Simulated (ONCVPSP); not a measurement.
## How hard is this gallium (Ga) ONCV potential?

gallium (Ga), optimised norm-conserving Vanderbilt (ONCV), made with ONCVPSP 4.0.1 (PBE, scalar-relativistic). Core [Ar] 3d10, reference 4s2 4p1. Waves: 4s: rc 2.00 bohr, ncon 5, nbas 9, qcut 3.6 1/bohr, 2 projectors, debl 0.8 Ha; 4p: rc 1.75 bohr, ncon 5, nbas 8, qcut 4.4 1/bohr, 3 projectors, debl 3.5 Ha; d scattering state at 0.12 Ha: rc 1.80 bohr, ncon 3, nbas 6, qcut 4.9 1/bohr, 1 projector. Local part: polynomial inside 1.70 bohr (lpopt 4, dvloc0 0 Ha). Core correction: Teter function, fcfact 1.75, rcfact 1.3.

For each optimised wave give the share of its norm inside rc, the residual kinetic energy above qcut (Ha) and the cutoffs (Ha) for errors of 10, 1, 0.1 and 0.01 mHa per electron.

```json
{"wave": "4s", "norm inside rc": "0.405", "residual KE": "1.7e-03", "10 mHa": "4.5", "1 mHa": "7.7", "0.1 mHa": "43.8", "0.01 mHa": "55.2"}
{"wave": "s projector 2", "norm inside rc": "0.185", "residual KE": "2.2e-03", "10 mHa": "4.8", "1 mHa": "7.6", "0.1 mHa": "26.6", "0.01 mHa": "68.1"}
{"wave": "4p", "norm inside rc": "0.100", "residual KE": "9.1e-04", "10 mHa": "1.4", "1 mHa": "6.6", "0.1 mHa": "54.5", "0.01 mHa": "64.5"}
{"wave": "p projector 2", "norm inside rc": "0.124", "residual KE": "8.8e-02", "10 mHa": "64.5", "1 mHa": "81.3", "0.1 mHa": "90.4", "0.01 mHa": "108.3"}
{"wave": "p projector 3", "norm inside rc": "0.101", "residual KE": "1.0e-01", "10 mHa": "66.8", "1 mHa": "105.3", "0.1 mHa": "116.0", "0.01 mHa": "138.5"}
{"wave": "d projector 1", "norm inside rc": "0.010", "residual KE": "2.3e-03", "10 mHa": "7.6", "1 mHa": "21.4", "0.1 mHa": "54.8", "0.01 mHa": "not reached"}
```

The occupied waves need 7.7 Ha and 54 Ha for 1 and 0.1 mHa. The cutoffs count occupied waves only; projector 3 of the p channel, the hardest unoccupied one, needs 105 Ha at the loose tolerance. Note: ghosts flagged at negative energy: p at -65.6 eV, d at -798.2 eV; GHOST(+) flagged for s at 129.4 eV. A true bound ghost makes a file unfit for plane-wave use.

Cost: the ONCVPSP run behind this took 3.3 s of wall time on one thread (processor not recorded).
